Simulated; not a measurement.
Consider the formal exchange of groups at the Al–C bond: `C=[C](N)[AlH2]` + `F/C(S)=C\[SiH3]` → `F/[C]([AlH2])=C\[SiH3]` + `C=C(N)S`.

Gas-phase electronic energies from the program, PBE0-D4/def2-TZVP geometries. CBS: MP2 limit from def2 TZ/QZ plus the TZ coupled-cluster correction, frozen cores. Double bonds are as drawn, so ΔE can hold a change between cis and trans. DFT in def2-TZVPP. B3LYP here is the variant with VWN-RPA as its local correlation; programs differ in this. One conformer a species, not always the lowest.

`C=[C](N)[AlH2]`:

```xyz
10

C     0.056    1.180   -0.791
C    -0.178    0.172    0.073
N    -1.255    0.156    0.935
Al    1.179   -1.223    0.037
H    -0.614    2.032   -0.902
H     0.946    1.181   -1.409
H    -1.542   -0.730    1.311
H    -2.022    0.784    0.743
H     0.994   -2.542    0.908
H     2.435   -1.011   -0.904
```

`F/C(S)=C\[SiH3]`:

```xyz
10

F     0.772   -1.340   -0.918
C    -0.395   -0.702   -0.766
S    -1.685   -1.397   -1.723
C    -0.528    0.305    0.088
Si    0.794    0.903    1.246
H    -0.894   -1.799   -2.731
H    -1.498    0.791    0.092
H     1.840   -0.131    1.435
H     1.426    2.144    0.723
H     0.167    1.225    2.555
```

`F/[C]([AlH2])=C\[SiH3]`:

Z-matrix (Å, degrees):
```
Si
C 1 1.870
H 1 1.485 2 110.7
H 1 1.485 2 110.7 3 -120.9
H 1 1.486 2 108.5 3 119.6
C 2 1.334 1 124.0 3 60.1
H 2 1.087 1 120.2 3 -119.9
Al 6 1.962 2 124.6 1 180.0
F 6 1.363 2 117.1 1 0.0
H 8 1.581 6 121.1 2 180.0
H 8 1.583 6 115.2 2 -0.0
```

`C=C(N)S`:

Z-matrix (Å, degrees):
```
C
C 1 1.335
H 1 1.084 2 120.3
H 1 1.080 2 121.7 3 178.1
N 2 1.384 1 125.4 3 -8.3
S 2 1.770 1 124.1 3 176.6
H 5 1.008 2 115.2 1 139.0
H 5 1.008 2 114.5 1 5.4
H 6 1.340 2 95.9 1 -27.6
```

```json
{"level": "ωB97M-V", "ΔE (eV)": "-0.01"}
{"level": "PBE0", "ΔE (eV)": "0.03"}
{"level": "B3LYP", "ΔE (eV)": "0.00"}
{"level": "MP2/def2-TZVPP", "ΔE (eV)": "-0.02"}
{"level": "CCSD(T)/def2-TZVPP", "ΔE (eV)": "-0.03"}
{"level": "HF/def2-QZVPP", "ΔE (eV)": "-0.05"}
{"level": "SCS-MP2/def2-QZVPP", "ΔE (eV)": "-0.04"}
{"level": "CCSD/CBS(def2)", "ΔE (eV)": "-0.04"}
```

What does CCSD(T)/CBS give? (Best estimate.)

The program gave: -0.03 eV. The listed levels differ from it by 0.02, 0.06, 0.03, 0.01, 0.00, -0.02, -0.01, -0.01 eV.

Largest T1 diagnostic among the species: 0.013.

CCSD(T)/CBS has its own doubt, a few kJ/mol and more with outer-core shells, so smaller differences from it don't rank the levels.

Wall times of runs on species here (9 to 11 atoms): PBE0-D4/def2-TZVPP single point (4 runs), 3 to 3.4 s each; B97M-V/def2-TZVPP single point (3 runs), 9.5 to 12 s each; wB97M-V/def2-TZVPP single point (4 runs), 12 to 15 s each; PBE0-D4/def2-TZVP relaxation (4 runs), 25 to 93 s each; CCSD(T)/def2-TZVPP single point (4 runs), 71 s to 2.8 min each; PBE0-D4/def2-TZVP vibrational analysis (3 runs), 2 to 2.9 min each. They ran on 2 to 4 threads of Arm Neoverse V1 (where recorded). Some hosts were shared with other jobs. The program was a development build.
